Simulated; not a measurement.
The gradient vanishes at this geometry of IrH5.

```xyz
6

Ir     0.0147    -0.0127     0.2093
H      0.0213    -0.0516     1.8752
H      1.4892     0.0440    -0.5256
H     -0.0415     1.4722    -0.4870
H     -1.4537     0.0192    -0.5185
H     -0.0301    -1.4712    -0.5533
```
Charge 0, spin multiplicity 5.

**Question.** Minimum or saddle, according to CAM-B3LYP/def2-TZVP with def2 ECPs, unrestricted as run?

**Answer.** Saddle of order 2, 87i, 67i cm⁻¹. Vibrational wavenumbers (cm⁻¹): 87i, 67i, 418, 517, 754, 755, 769, 1883, 1884, 1900, 2073, 2092. The lowest imaginary mode moves mainly H6, H3, H5, H4. Stepping along it and relaxing lowers the energy by 1.55 kJ/mol: the bonds are kept, in a shape that is five-coordinate with largest angles of 130° and 121° (that point against this one: sorted bond angles differing by up to 23°), and the point group is then C2v (minimum). At this level the state lies 407.1 kJ/mol above the end found at multiplicity 1. At this point <S²> = 6.00. Spin–orbit coupling is left out, which matters for heavy atoms.
